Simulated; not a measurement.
Reaction (formal exchange of groups at the Si–F bond): `F[SiH2][SiH](F)F` + `C=CC1(C)CO1` → `C=C[SiH2][SiH](F)F` + `CC1(F)CO1`

Calculated with an electronic-structure code (gas phase, PBE0-D4/def2-TZVP geometries, no zero-point term in ΔE). CCSD(T)/CBS is the MP2 limit (def2-TZVPP, def2-QZVPP) plus CCSD(T) − MP2 in def2-TZVPP, frozen cores. DFT in def2-TZVPP. B3LYP here is the variant with VWN-RPA as its local correlation; programs differ in this. Each species was taken in one conformer, which may not be the lowest.

`F[SiH2][SiH](F)F`:

```xyz
8

F    -0.029    2.203    0.594
Si    0.475    1.028   -0.375
Si   -0.429   -1.008    0.391
F    -2.007   -1.009    0.183
F     0.171   -2.172   -0.518
H     1.958    0.987   -0.322
H     0.026    1.327   -1.757
H    -0.165   -1.356    1.805
```

`C=CC1(C)CO1`:

```xyz
14

C     1.621   -1.295   -0.247
C     0.456   -0.862   -0.703
C    -0.300    0.289   -0.146
C    -1.629   -0.050    0.468
C     0.404    1.508    0.242
O    -0.312    1.449   -0.983
H     2.120   -0.810    0.586
H     2.119   -2.151   -0.687
H    -0.029   -1.376   -1.531
H    -2.142    0.857    0.789
H    -1.499   -0.711    1.328
H    -2.262   -0.564   -0.260
H    -0.031    2.154    1.002
H     1.484    1.563    0.143
```

`C=C[SiH2][SiH](F)F`:

Z-matrix (Å, degrees):
```
Si
C 1 1.860
Si 1 2.346 2 109.0
H 1 1.488 2 111.7 3 -119.5
H 1 1.488 2 109.5 3 118.9
C 2 1.330 1 123.3 3 -112.4
H 2 1.089 1 118.3 3 66.1
F 3 1.595 1 110.7 2 -174.0
F 3 1.596 1 109.0 2 -56.8
H 3 1.483 1 115.9 2 63.8
H 6 1.086 2 121.9 1 -1.7
H 6 1.086 2 122.0 1 178.6
```

`CC1(F)CO1`:

Cartesian coordinates in Å:
```
C 0.525 0.644 0.956
C 0.016 -0.449 0.080
F 0.676 -1.617 0.315
C -0.581 -0.295 -1.235
O -1.349 -0.607 -0.058
H -0.007 1.570 0.744
H 1.593 0.796 0.790
H 0.367 0.375 2.002
H -0.754 0.694 -1.651
H -0.486 -1.111 -1.944
```

```json
{"level": "r2SCAN-D4", "ΔE (kJ/mol)": "127.3", "difference from CCSD(T)/CBS": "-15.9"}
{"level": "PBE0-D4", "ΔE (kJ/mol)": "125.1", "difference from CCSD(T)/CBS": "-18.1"}
{"level": "B3LYP-D4", "ΔE (kJ/mol)": "132.9", "difference from CCSD(T)/CBS": "-10.3"}
{"level": "ωB97X-V", "ΔE (kJ/mol)": "130.6", "difference from CCSD(T)/CBS": "-12.6"}
{"level": "ωB97M-V", "ΔE (kJ/mol)": "131.3", "difference from CCSD(T)/CBS": "-11.9"}
{"level": "PBE", "ΔE (kJ/mol)": "118.8", "difference from CCSD(T)/CBS": "-24.4"}
{"level": "r2SCAN", "ΔE (kJ/mol)": "126.9", "difference from CCSD(T)/CBS": "-16.3"}
{"level": "B3LYP", "ΔE (kJ/mol)": "130.9", "difference from CCSD(T)/CBS": "-12.3"}
{"level": "HF/def2-TZVPP", "ΔE (kJ/mol)": "139.2", "difference from CCSD(T)/CBS": "-4.0"}
{"level": "SCS-MP2/def2-TZVPP", "ΔE (kJ/mol)": "147.9", "difference from CCSD(T)/CBS": "4.7"}
{"level": "CCSD/def2-TZVPP", "ΔE (kJ/mol)": "139.7", "difference from CCSD(T)/CBS": "-3.5"}
{"level": "CCSD(T)/def2-TZVPP", "ΔE (kJ/mol)": "138.3", "difference from CCSD(T)/CBS": "-4.9"}
{"level": "HF/def2-QZVPP", "ΔE (kJ/mol)": "141.8", "difference from CCSD(T)/CBS": "-1.4"}
{"level": "MP2/def2-QZVPP", "ΔE (kJ/mol)": "153.4", "difference from CCSD(T)/CBS": "10.2"}
{"level": "MP2/CBS(def2)", "ΔE (kJ/mol)": "154.5", "difference from CCSD(T)/CBS": "11.3"}
{"level": "CCSD/CBS(def2)", "ΔE (kJ/mol)": "144.6", "difference from CCSD(T)/CBS": "1.4"}
{"level": "CCSD(T)/CBS", "ΔE (kJ/mol)": "143.2", "difference from CCSD(T)/CBS": "0"}
```

Largest T1 diagnostic among the species: 0.013.

From PBE to PBE0 (25 % exact exchange), in def2-TZVPP and without D4, ΔE moves by +5.2 kJ/mol.

CCSD(T)/CBS has its own doubt, a few kJ/mol and more with outer-core shells, so smaller differences from it don't rank the levels.

Wall times of runs on species here (8 to 14 atoms): PBE0-D4/def2-TZVPP single point (4 runs), 1.8 to 3 s each on 2 to 4 threads, plus one NVIDIA H100 GPU for one of the runs; r2SCAN-D4/def2-TZVPP single point (4 runs), 2.5 to 4.1 s each on 2 to 4 threads, plus one NVIDIA H100 GPU for one of the runs; B97M-V/def2-TZVPP single point (2 runs), 5 to 6.5 s each on 4 threads; wB97M-V/def2-TZVPP single point (4 runs), 6 to 9.5 s each on 2 to 4 threads, plus one NVIDIA H100 GPU for one of the runs; PBE0-D4/def2-TZVP relaxation (4 runs), 13 to 37 s each on 2 to 4 threads, plus one NVIDIA H100 GPU for one of the runs; CCSD(T)/def2-TZVPP single point (4 runs), 9.5 s to 7.9 min each on 2 to 4 threads, plus one NVIDIA H100 GPU for one of the runs. They ran on various AMD EPYC, Arm Neoverse and Intel Xeon processors. The hosts and some GPUs were shared with other jobs. The program was a development build.
